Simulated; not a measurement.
The numbers below are computed, except where a source is named.
Pa+, configuration [Rn] 5f1 6d0.5 7s1 7p1.5 (fractional occupations, a model configuration).

Level of theory: scalar-relativistic Kohn-Sham, PBE, spin-polarised, spherical densities, point nucleus; open shells are filled with parallel spins first (spin-orbit coupling, left out, can overturn this in heavy ions) (a radial shooting solver on a logarithmic mesh with Libxc functionals).

Energy parts (hartree):
total: -27205.4524
kinetic: 31893.3016
electron-nucleus: -68735.3954
Hartree: 10098.7894
exchange-correlation: -462.1480

Orbitals (lengths in bohr, moments of r in powers of bohr):
\begin{tabular}{lrrrr}
orbital & occ. & eigenvalue (hartree) & <1/r> & <r^4> \\ \hline
1s up & 1 & -4155.210 & 120.7 & 2.068e-07 \\
1s down & 1 & -4155.210 & 120.7 & 2.068e-07 \\
2s up & 1 & -774.0903 & 28.41 & 0.00002849 \\
2s down & 1 & -774.0896 & 28.41 & 0.00002849 \\
2p up & 3 & -645.1427 & 23.82 & 0.00002574 \\
2p down & 3 & -645.1420 & 23.82 & 0.00002574 \\
3s up & 1 & -195.0954 & 10.48 & 0.001007 \\
3s down & 1 & -195.0917 & 10.48 & 0.001007 \\
3p up & 3 & -159.2179 & 9.181 & 0.001194 \\
3p down & 3 & -159.2141 & 9.181 & 0.001194 \\
3d up & 5 & -127.6749 & 8.530 & 0.0009210 \\
3d down & 5 & -127.6718 & 8.530 & 0.0009210 \\
4s up & 1 & -49.74526 & 4.565 & 0.02050 \\
4s down & 1 & -49.74224 & 4.565 & 0.02050 \\
4p up & 3 & -38.02631 & 4.023 & 0.02840 \\
4p down & 3 & -38.02362 & 4.023 & 0.02840 \\
4d up & 5 & -26.08666 & 3.633 & 0.03592 \\
4d down & 5 & -26.08371 & 3.633 & 0.03591 \\
4f up & 7 & -13.36768 & 3.287 & 0.04252 \\
4f down & 7 & -13.36353 & 3.287 & 0.04248 \\
5s up & 1 & -11.37431 & 2.046 & 0.3778 \\
5s down & 1 & -11.36105 & 2.048 & 0.3769 \\
5p up & 3 & -7.78037 & 1.767 & 0.6232 \\
5p down & 3 & -7.76297 & 1.768 & 0.6211 \\
5d up & 5 & -3.95826 & 1.461 & 1.299 \\
5d down & 5 & -3.93532 & 1.463 & 1.292 \\
5f up & 1 & -0.56942 & 0.9173 & 13.00 \\
5f down & 0 & -0.53708 & 0.9230 & 12.22 \\
6s up & 1 & -2.16272 & 0.8855 & 8.626 \\
6s down & 1 & -2.12966 & 0.8860 & 8.578 \\
6p up & 3 & -1.27110 & 0.7163 & 19.52 \\
6p down & 3 & -1.23641 & 0.7182 & 19.14 \\
6d up & 0.5 & -0.44146 & 0.4712 & 112.5 \\
6d down & 0 & -0.39524 & 0.4825 & 98.93 \\
7s up & 1 & -0.45147 & 0.3550 & 274.2 \\
7s down & 0 & -0.39107 & 0.3650 & 248.2 \\
7p up & 1.5 & -0.27788 & 0.2791 & 707.4 \\
\end{tabular}

The highest occupied level is 7p up at -7.562 eV. The configuration is held as typed, so some empty levels lie below it. Spin moment in Bohr magnetons: 4. The density falls to 0.001 e/bohr^3 at r = 5.44 bohr. Summed over all electrons, <r^2> = 100.2 bohr^2, which gives a Langevin (diamagnetic) susceptibility term of -79.3 x 10^-6 cm^3/mol.

The run behind this took 0.43 s of wall time on one thread (processor not recorded).
